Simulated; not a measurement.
The same group exchange along the group B, Al, In.

Isolated molecules relaxed with PBE0-D4/def2-TZVP; ΔE leaves out vibrations. CBS: MP2 limit from def2 TZ/QZ plus the TZ coupled-cluster correction, frozen cores. This one scheme is used for every species. Functionals use def2-TZVPP. B3LYP here is the variant with VWN-RPA as its local correlation; programs differ in this. Elements past krypton have def2 core potentials. For Ge, In outer-core shells are correlated without core-valence functions, which leaves a few kJ/mol of doubt a bond. Scalar relativity is left out up to krypton. Each species was taken in one conformer, which may not be the lowest.

```tsv
reaction	B3LYP-D4 (kcal/mol)	B97M-V (kcal/mol)	CCSD/CBS(def2) (kcal/mol)	MP2/CBS(def2) (kcal/mol)	CCSD(T)/CBS(def2) (kcal/mol)
`OB(Cl)Cl` + `N=[C](F)[GeH3]` → `Cl[B](Cl)[GeH3]` + `N=C(O)F`	30.9	30.0	31.6	32.2	31.5
`[OH][Al]([Cl])[Cl]` + `N=[C](F)[GeH3]` → `[Cl][Al]([Cl])[GeH3]` + `N=C(O)F`	21.2	20.0	23.5	25.3	23.5
`[OH][In]([Cl])[Cl]` + `N=[C](F)[GeH3]` → `[Cl][In]([Cl])[GeH3]` + `N=C(O)F`	-15.6	-14.9	-12.9	-12.1	-11.8
```

Largest T1 diagnostic: 0.014, for `[OH][In]([Cl])[Cl]`.

Wall-clock times of runs on species here (5 to 8 atoms): PBE0-D4/def2-TZVPP single point (8 runs), 1.2 to 4.4 s each; PBE0-D4/def2-TZVP vibrational analysis (8 runs), 36 s to 2.4 min each. They ran on 2 to 4 threads of various AMD EPYC and Arm Neoverse processors (where recorded). Some hosts were shared with other jobs. The program was a development build.
